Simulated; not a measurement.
**Molecular dynamics of CH10OSi3**

input.yaml

```yaml
crystal:
  periodic: [false, false, false]
  atoms:
    - { symbol: O, position_ang: [-2.17085, 1.903588, 1.772457] }
    - { symbol: Si, position_ang: [-1.412594, 0.870331, 0.610429] }
    - { symbol: C, position_ang: [0.184369, 0.070049, 1.250473] }
    - { symbol: Si, position_ang: [0.827753, -1.341442, 0.120118] }
    - { symbol: Si, position_ang: [1.170884, -0.598935, -2.092824] }
    - { symbol: H, position_ang: [-1.778696, 2.734002, 2.076476] }
    - { symbol: H, position_ang: [-1.087121, 1.639807, -0.648351] }
    - { symbol: H, position_ang: [-2.447442, -0.175249, 0.335333] }
    - { symbol: H, position_ang: [0.005018, -0.345412, 2.250095] }
    - { symbol: H, position_ang: [0.97391, 0.826354, 1.344559] }
    - { symbol: H, position_ang: [2.124542, -1.879806, 0.666899] }
    - { symbol: H, position_ang: [-0.168063, -2.471476, 0.111654] }
    - { symbol: H, position_ang: [1.974012, 0.675452, -2.094605] }
    - { symbol: H, position_ang: [-0.138186, -0.325825, -2.782994] }
    - { symbol: H, position_ang: [1.920462, -1.632238, -2.890418] }
basis:
  gaussian: { orbitals: "6-31G" }
hamiltonian:
  xc: pbe0
  dispersion: d4
md:
  timestep: 1.0
  n_steps: 111
  ensemble: nvt_langevin
  temperature: 200.0
  initial_velocities: maxwell_boltzmann
  seed: 762246
  friction: 0.005
```

Run as:

```bash
$ dft run input.yaml --threads 1 --pin off --max-ram 2048MiB --backend cpu --events-out ev --progress --plain --runs-dir out
```

It starts from a relaxed structure.

Output, in part (step lines, the closing report, with atoms numbered from 0):

```
md step     0: t =     0.00 fs  T =   186.7 K  F+E_penalty+E_count = -26862.50828539 eV  E_kin = 0.361928 eV  (25 SCF iters)
[... lines left out ...]
Total energy: -26862.30308362 eV, -987.1714304001 hartree
Atom 0 at    -2.199218     1.743505     1.968766 Å, force    -0.169577    -0.526747    -0.306793 eV/Å
Atom 1 at    -1.649921     0.732492     0.642688 Å, force    -0.348093     1.018666     0.730289 eV/Å
Atom 2 at    -0.086425    -0.134359     1.190401 Å, force     0.596398     1.059330     0.228881 eV/Å
Atom 3 at     0.679557    -1.353644     0.001452 Å, force    -0.361949    -0.624192    -0.966834 eV/Å
Atom 4 at     1.200101    -0.541355    -2.179493 Å, force     0.647532    -0.122405     0.310304 eV/Å
Atom 5 at    -1.707928     2.523016     2.255161 Å, force     0.082608     0.107690    -0.001829 eV/Å
Atom 6 at    -1.375105     1.691077    -0.488961 Å, force     0.066863    -0.272084    -0.257821 eV/Å
Atom 7 at    -2.755853    -0.215660     0.397428 Å, force    -0.275918    -0.154440    -0.153798 eV/Å
Atom 8 at    -0.283663    -0.653193     2.145657 Å, force     0.232204     0.363941    -0.167105 eV/Å
Atom 9 at     0.643146     0.715181     1.310266 Å, force    -0.376807    -0.822729     0.402412 eV/Å
Atom 10 at     1.822037    -2.036240     0.627442 Å, force     0.677419    -0.118898     0.194331 eV/Å
Atom 11 at    -0.300106    -2.473318    -0.216782 Å, force    -0.160703    -0.059858    -0.067862 eV/Å
Atom 12 at     2.174922     0.623276    -2.091177 Å, force    -0.226420    -0.133055    -0.059849 eV/Å
Atom 13 at    -0.009678    -0.130452    -2.939161 Å, force    -0.271137     0.149372    -0.073978 eV/Å
Atom 14 at     1.883879    -1.630828    -2.989411 Å, force    -0.112421     0.135410     0.189653 eV/Å
Dipole moment:     0.376984     0.131186    -0.027728 e Å
```

The steps, from the saved trajectory:

| time (fs) | T (K) | potential energy less start (eV) |
| --- | --- | --- |
| 0.0 | 187 | 0.000 |
| 3.0 | 93 | 0.171 |
| 6.0 | 111 | 0.119 |
| 9.0 | 75 | 0.194 |
| 12.0 | 58 | 0.229 |
| 15.0 | 108 | 0.132 |
| 18.0 | 90 | 0.187 |
| 21.0 | 137 | 0.102 |
| 24.0 | 108 | 0.188 |
| 27.0 | 113 | 0.206 |
| 30.0 | 110 | 0.191 |
| 33.0 | 99 | 0.216 |
| 36.0 | 129 | 0.179 |
| 39.0 | 112 | 0.211 |
| 42.0 | 126 | 0.206 |
| 45.0 | 118 | 0.223 |
| 48.0 | 114 | 0.215 |
| 51.0 | 105 | 0.223 |
| 54.0 | 151 | 0.163 |
| 57.0 | 115 | 0.223 |
| 60.0 | 132 | 0.200 |
| 63.0 | 104 | 0.249 |
| 66.0 | 115 | 0.220 |
| 69.0 | 144 | 0.167 |
| 72.0 | 113 | 0.238 |
| 75.0 | 152 | 0.176 |
| 78.0 | 135 | 0.223 |
| 81.0 | 140 | 0.209 |
| 84.0 | 112 | 0.237 |
| 87.0 | 106 | 0.261 |
| 90.0 | 136 | 0.203 |
| 93.0 | 121 | 0.226 |
| 96.0 | 107 | 0.221 |
| 99.0 | 113 | 0.218 |
| 102.0 | 109 | 0.197 |
| 105.0 | 104 | 0.219 |
| 108.0 | 96 | 0.230 |
| 111.0 | 121 | 0.205 |

All steps were run. The mean temperature of the second half is 40 % below the set value. A run of 0.11 ps of so small a system gives no equilibrium averages. Limits of this set-up: no polarisation functions.

The same pairs are bonded in the first frame and the last. Pairs count as bonded within 1.25 times the sum of covalent radii (0.12 Å more for H–H).

Last frame:

```xyz
15
Properties=species:S:1:pos:R:3
O -2.199 1.744 1.969
Si -1.650 0.733 0.643
C -0.086 -0.134 1.190
Si 0.680 -1.354 0.002
Si 1.200 -0.541 -2.179
H -1.708 2.523 2.255
H -1.375 1.691 -0.489
H -2.756 -0.216 0.397
H -0.284 -0.653 2.146
H 0.643 0.715 1.310
H 1.822 -2.036 0.627
H -0.300 -2.473 -0.217
H 2.175 0.623 -2.091
H -0.010 -0.131 -2.939
H 1.884 -1.631 -2.989
```

Run time: 20 min on 1 thread of Arm Neoverse N1, with other jobs on the host, peak memory 0.18 GiB.
